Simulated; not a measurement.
Fractional charge and spin in the 7s shell of seaborgium: the spin-up occupation runs from 0 to 1 and the spin-down occupation from 0 to 1; the fullest corner is Sg+, [Rn] 5f14 6d(up 1.5, down 1.5) 7s(up 1, down 1). Method: scalar-relativistic Kohn-Sham, r2SCAN, spin-polarised, spherical densities, finite nucleus; meta-GGA in the generalised Kohn-Sham scheme; Fermi nuclear charge, rms radius of each element as measured or else 0.836 A^(1/3) + 0.57 fm; computed with a radial shooting solver on a logarithmic mesh with Libxc functionals. Energy (eV) above the fullest corner. The planes named below are the two flat planes that join the four corners, with an edge along up + down = one added electron.

down \ up,0,0.5,1
0,43.301,29.569,17.552
0.5,29.569,17.950,7.975
1,17.552,7.975,0.000

Corners above the fullest one (they belong to Sg2+ and the next ion): (up 1, down 0) 17.552 eV, (up 0, down 1) 17.552 eV, (up 0, down 0) 43.301 eV. With half an added electron in each spin the energy lies 0.398 eV from the planes, and with half an added electron in spin up alone -0.858 eV. The planes are only a guide here: the flat-plane condition holds for ground states with one frontier orbital, while this shell lies below other occupied shells, so the corners above the fullest one are inner-hole states and not the ground states of those ions.

Cost: 6 timed runs behind this took 0.31 to 0.35 s of wall time each (median 0.32 s), on one thread (processor not recorded).
